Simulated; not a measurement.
The americium ion Am3+, 92 electrons, occupied as [Hg] 5f6 6p5 7s1 (not the ground configuration). Method: scalar-relativistic Kohn-Sham, LDA (Slater exchange, Perdew-Wang correlation), spin-polarised, spherical densities, point nucleus; open shells are filled with parallel spins first (spin-orbit coupling, left out, can overturn this in heavy ions); computed with a radial shooting solver on a logarithmic mesh with Libxc functionals.

Local quantities along the radius. ELF = 1/(1 + alpha^2) is the electron localisation function; alpha = (tau - tau_W)/tau_unif compares the Pauli kinetic energy density with that of the uniform gas (summed over spins). tau is taken from the large components.

```
   r/bohr * ELF (the largest magnitude, 0.999, reaches the edge; | marks zero)
 0.001566 |                                                      *
 0.002139 |                                                      *
   0.0029 |                                                      *
 0.003961 |                                                      *
 0.005412 |                                                     *
 0.007393 |                                                   *
   0.0101 |                                           *
  0.01369 |                          *
   0.0187 |                 *
  0.02555 |                           *
   0.0349 |                                       *
  0.04768 |                                    *
  0.06462 |                    *
  0.08828 |                         *
   0.1206 |                                      *
   0.1648 |                      *
   0.2233 |                      *
   0.3051 |                                      *
   0.4168 |                       *
   0.5694 |                      *
   0.7779 |                                  *
    1.054 |                        *
     1.44 |                           *
    1.968 |                       *
    2.688 |           *
    3.672 |                        *
    4.977 |                                       *
    6.799 |                                *
```

On this mesh the ELF has minima near r = 0.019, 0.076, 0.19, 0.49, 1.1, 2.7 bohr, which separate the shells, and maxima near 0.041 (0.74), 0.12 (0.70), 0.31 (0.72), 0.78 (0.63), 1.7 (0.52), 5.0 (0.73).

Cost: the calculation behind this needed 0.38 s of wall time on one thread of Arm Neoverse V2. The host was shared with other jobs.
